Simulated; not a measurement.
Results of a calculation; reference values are marked as such.
Co V, 23 electrons, occupied as [Ne] 3p6 3d5 4d2 (not the ground configuration).

Level of theory: scalar-relativistic Kohn-Sham, PBE, spin-unpolarised, spherical densities, finite nucleus; Fermi nuclear charge, rms radius 3.7875 fm (a radial shooting solver on a logarithmic mesh with Libxc functionals).

Energy parts (eV):
part                      energy
total                 -37495.495
kinetic                37982.970
electron-nucleus      -87893.435
Hartree                13936.308
exchange-correlation   -1521.337

Orbitals (lengths in bohr, moments of r in powers of bohr; r(90%) holds 90 % of the orbital's charge):
orbital  occ.  eigenvalue (eV)  r(90%)      <r>
1s          2        -7694.629   0.100  0.05618
2s          2        -996.0908   0.395   0.2552
2p          6        -867.4415   0.368   0.2246
3p          6        -151.4925    1.16   0.7633
3d          5         -90.9628    1.29   0.7968
4d          2         -30.8160    3.65    2.489

The highest occupied level is 4d at -30.816 eV. The electron density at the nucleus is 1.716e+04 e/bohr^3 (large components only). The density falls to 0.001 e/bohr^3 at r = 3.98 bohr. Summed over all electrons, <r^2> = 22.54 bohr^2, which gives a Langevin (diamagnetic) susceptibility term of -17.9 x 10^-6 cm^3/mol.

Timing: the calculation behind this took 0.06 s on one thread (processor not recorded).
